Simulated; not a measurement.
Stepwise reaction of `[CH3][Ge]([CH3])([F])[F]` with water, as a gas-phase model of exchange steps in deposition or etching. ΔE in kJ/mol; ΔG adds harmonic PBE0-D4 terms to CCSD(T)/CBS, at 1 bar.

Computed with an electronic-structure code on PBE0-D4/def2-TZVP structures; ΔE is electronic, products minus reactants. CCSD(T)/CBS adds triple-zeta CCSD(T) − MP2 to the extrapolated MP2 energy (def2 sets, frozen cores). This one scheme is used for every species. Functionals use def2-TZVPP. B3LYP here is the variant with VWN-RPA as its local correlation; programs differ in this. For Ge outer-core shells are correlated without core-valence functions, which leaves a few kJ/mol of doubt a bond. Scalar relativity is left out up to krypton. One conformer a species, not always the lowest.

```
step                                                            reaction  PBE-D4  B3LYP-D4  ωB97M-V  CCSD(T)/CBS  ΔG(400 K)
   1  `[CH3][Ge]([CH3])([F])[F]` + H₂O → `[CH3][Ge]([OH])([F])[F]` + CH₄   -50.5     -56.9    -54.9        -49.8      -46.8
```

Problem. Give the row of step 2, `[CH3][Ge]([OH])([F])[F]` + H₂O → `[OH][Ge]([OH])([F])[F]` + CH₄. (Estimate.)

Solution. The program gave:
| step | reaction | PBE-D4 | B3LYP-D4 | ωB97M-V | CCSD(T)/CBS | ΔG(400 K) |
| --- | --- | --- | --- | --- | --- | --- |
| 2 | `[CH3][Ge]([OH])([F])[F]` + H₂O → `[OH][Ge]([OH])([F])[F]` + CH₄ | -26.7 | -32.2 | -31.1 | -26.0 | -18.4 |

Problem. By hand: ΔE of the 2 steps together at CCSD(T)/CBS.

Solution. (-49.8) + (-26.0) = -75.8 kJ/mol, or -37.9 kJ/mol a step.

In ΔE each step is higher than the one before. All are downhill at CCSD(T)/CBS. ΔG lies between -46.8 and -18.4 kJ/mol a step. PBE-D4 differs from CCSD(T)/CBS by -0.7 to -0.7 kJ/mol a step. Isolated molecules leave out the surface, adducts and barriers. Largest T1 diagnostic: 0.012.

Wall-clock times of runs on species here (3 to 11 atoms): PBE-D4/def2-TZVPP single point (5 runs), 0.25 to 1.9 s each; PBE0-D4/def2-TZVPP single point (5 runs), 0.2 to 2.6 s each; B97M-V/def2-TZVPP single point (5 runs), 0.55 to 6 s each; wB97M-V/def2-TZVPP single point (5 runs), 0.55 to 7.5 s each; PBE0-D4/def2-TZVP vibrational analysis (5 runs), 0.8 s to 2.1 min each; CCSD(T)/def2-TZVPP single point (5 runs), 0.3 s to 2.7 min each. They ran on 2 to 4 threads of Intel Xeon Platinum 8488C (where recorded). Some hosts were shared, and the program was a development build.
